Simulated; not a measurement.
Q: The rutherfordium ion Rf2+, [Rn] 5f14 7s2. All-electron calculation, non-relativistic Kohn-Sham, PBE, spin-polarised, spherical densities, point nucleus. Program: a radial shooting solver on a logarithmic mesh with Libxc functionals. Every spin shell is full or empty, so the densities are truly spherical. Functionals are evaluated on that one density, not self-consistently. Rank these exchange functionals by their error against the exact value of the orbitals, and give that value: LDA, B88, PBEsol, RPBE, PW91, PW86, SOGGA, B86b, G96, APBE, revTPSS, SCAN, Tao-Mo, TASK.

A: Exact: -527.453 hartree. From best to worst, with 100 (|E| - |E exact|)/|E exact| (equal figures are ties): SCAN 0.00, B86b 0.00, PW91 +0.06, B88 +0.08, RPBE -0.21, APBE +0.22, PW86 -0.45, G96 +0.50, Tao-Mo -0.80, revTPSS -0.86, PBEsol -1.59, SOGGA -1.59, TASK -1.63, LDA -3.35.

Time and hardware: the run behind this took 0.31 s (wall time) on one thread (processor not recorded).
